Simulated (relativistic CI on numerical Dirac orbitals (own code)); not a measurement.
Radial Dirac CI calculation of Rn28+: levels, rates and radial parameters.

Command:

```sh
python run_levels.py task.json out
```

Input:

```
atom Rn  Z=86  charge=28  electrons=58
nucleus A=222  rms_radius_fm=5.6915
hamiltonian dirac-coulomb  breit=on  qed=on  c_scale=1
orbitals kli  potential=per-configuration
slater_scale 1
correlation none
mixing on
configurations
  [Kr] 4d10 4f12
  [Kr] 4d10 4f11 5s
  [Kr] 4d10 4f10 5s2
  [Kr] 4d9 4f13
  [Kr] 4d10 4f11 5p
  [Kr] 4d10 4f10 5s 5p
  [Kr] 4d8 4f14
  [Kr] 4d10 4f10 5p2
  [Kr] 4d10 4f11 5d
  [Ar] 3d10 4s2 4p5 4d10 4f13
  [Kr] 4d9 4f11 5s2
  [Kr] 4d9 4f12 5s
  [Kr] 4d10 4f11 5f
  [Kr] 4d10 4f11 6s
  [Ar] 3d10 4s 4p6 4d10 4f13
  [Kr] 4d9 4f12 5p
  [Kr] 4d10 4f11 6p
  [Ar] 3d10 4s2 4p4 4d10 4f14
  [Kr] 4d8 4f13 5s
  [Ar] 3d10 4s2 4p5 4d9 4f14
  [Ar] 3d10 4p6 4d10 4f14
  [Ar] 3d10 4s 4p6 4d9 4f14
  [Ar] 3d10 4s 4p6 4d10 4f12 5s
  [Ar] 3d10 4s 4p5 4d10 4f14
  [Ar] 3d10 4s 4p6 4d10 4f12 6s
end
```

Hardware: one thread of Neoverse-V2, on a shared host. Rates were computed among at most 500 levels.

How large is the problem, and how long does it take?

5952 determinants at the lowest M give 5952 levels; 205 SCF iterations in all; about 6.9 s of CPU and 0.27 GiB at the peak.
